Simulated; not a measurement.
Exchange energies: the exact (Fock) value of the Kohn-Sham orbitals and density-functional approximations, as 100 (|E| - |E exact|)/|E exact|, negative where the magnitude is too small. Species: Sb3+ [Kr] 4d10 5s2; Hg [Hg]; He [He]; Pb4+ [Xe] 4f14 5d10; Hf4+ [Xe] 4f14. All-electron calculation, non-relativistic Kohn-Sham, exchange-only B88, spin-polarised, spherical densities, point nucleus. Program: a radial shooting solver on a logarithmic mesh with Libxc functionals. Every spin shell is full or empty, so the densities are truly spherical. Functionals are evaluated on that one density, not self-consistently.

functional           Sb3+        Hg        He      Pb4+      Hf4+
exact (hartree)  -162.915  -345.000  -1.01216  -358.147  -288.246
LDA                 -4.82     -3.77    -13.60     -3.79     -3.84
PBEsol              -2.25     -1.77     -5.29     -1.81     -1.71
revPBE              -0.28     -0.23     +0.74     -0.28     -0.07
RPBE                -0.22     -0.20     +1.01     -0.25     -0.04
PW91                0.00     +0.08     -0.43     +0.01     +0.22
PW86                -0.19     -0.36     +1.20     -0.43     -0.16
WC                  -0.85     -0.59     -2.88     -0.65     -0.48
SOGGA               -2.26     -1.77     -5.50     -1.82     -1.72
G96                 +0.36     +0.49     +0.65     +0.44     +0.64
TPSS                -0.29     -0.40     +0.70     -0.46     -0.23
TASK                -2.22     -1.81     +0.72     -1.80     -1.79
MVS                 +0.07     +0.09     +0.78     +0.07     +0.19

Cost: 5 timed runs behind this took 0.11 to 0.44 s of wall time each (median 0.38 s), on one thread (processor not recorded).
